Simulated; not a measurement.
Reaction (isomerisation): `C[CH](C)[Zn][NH2]` → `[CH3][Zn][N](C)C`

Calculated with an electronic-structure code (gas phase, PBE0-D4/def2-TZVP geometries, no zero-point term in ΔE). CCSD(T)/CBS is the MP2 limit (def2-TZVPP, def2-QZVPP) plus CCSD(T) − MP2 in def2-TZVPP, frozen cores. Functionals use def2-TZVPP. B3LYP here is the variant with VWN-RPA as its local correlation; programs differ in this. Scalar relativity is left out up to krypton. One conformer a species, not always the lowest.

| species | B3LYP-D4 energy (Eh) |
| --- | --- |
| `C[CH](C)[Zn][NH2]` | -1954.02990 |
| `[CH3][Zn][N](C)C` | -1954.01377 |

Q: Work out ΔE.

A: ΔE = (-1954.01377) − (-1954.02990) = 0.01613 Eh = +42.3 kJ/mol. CCSD(T)/CBS gives +51.8 kJ/mol.

Largest T1 diagnostic among the species: 0.014.

At CCSD(T), def2-SVP lies −19.3 kJ/mol from the extrapolated value and def2-TZVPP −3.6 kJ/mol. In def2-TZVPP, CCSD(T) changes the Hartree–Fock value by +8.1 kJ/mol (the triples alone add +0.4 kJ/mol) and MP2 by +12.0 kJ/mol.

Wall-clock times of runs on species here: PBE0-D4/def2-TZVP vibrational analysis (2 runs), 2.3 to 5.1 min each. They ran on 2 to 4 threads of Arm Neoverse V1 (where recorded), plus one NVIDIA H100 GPU for one of the runs. Some shared hosts and GPUs; development build.
